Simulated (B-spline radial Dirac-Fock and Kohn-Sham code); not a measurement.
## The L2-M45M45 Auger spectrum of Md²⁺

System: the Md²⁺ ion, configuration [Rn] 5f13, inside a Watson sphere of charge -2 and radius 1.6 Å (a model of the Madelung potential; inside it an electron's potential energy is raised by 18.0 eV).

Input file task.json (cfg lists n, l and occupation; rrms is the nuclear radius in fm):

```json
{"items": [{
  "Z": 101,
  "q": 2,
  "cfg": [[1, 0, 2], [2, 0, 2], [2, 1, 6], [3, 0, 2], [3, 1, 6], [3, 2, 10], [4, 0, 2], [4, 1, 6], [4, 2, 10], [4, 3, 14], [5, 0, 2], [5, 1, 6], [5, 2, 10], [5, 3, 13], [6, 0, 2], [6, 1, 6]],
  "A": 258,
  "rrms": 5.8921,
  "watson": [-2, 1.6],
  "do": ["binding", "quiet", "double"]
}]}
```

Launch: `python xray_run.py task.json out`

Model: ΔSCF Dirac-Fock with Breit, self-energy and vacuum polarisation, finite nucleus, configuration average. Program: a radial B-spline solver. The two-hole levels come from diagonalising the Coulomb interaction among the jj configurations; intensities are independent-particle Coulomb rates. Kinetic energies are from the vacuum level. Correlation and solid-state effects are left out. Open outer shells are spectators and are not coupled to the holes.

```
kinetic energy (eV)  J  leading jj holes (weight)  leading LS term (weight)  intensity (%)
            17509.8  0                M4M4 (1.00)                ³P0 (0.56)            1.7
            17543.9  2                M4M4 (1.00)                ³F2 (0.65)           18.0
            17805.0  4                M4M5 (1.00)                ¹G4 (0.83)           67.4
            17806.1  1                M4M5 (1.00)                ³P1 (1.00)            1.0
            17812.6  2                M4M5 (1.00)                ³P2 (0.51)            1.3
            17826.5  3                M4M5 (1.00)                ³F3 (1.00)            8.3
            18055.6  0                M5M5 (1.00)                ¹S0 (0.56)            0.1
            18084.9  2                M5M5 (1.00)                ¹D2 (0.48)            1.5
            18097.0  4                M5M5 (1.00)                ³F4 (0.83)            0.7
```

The strongest line, by its leading LS label ¹G4, lies at 17805.0 eV. The mean weight of the leading component is 1.00 in jj and 0.71 in LS coupling, so jj labels describe these levels better.

Values without a named source are computed, but for edge energies of neutral atoms, which are taken from tables.
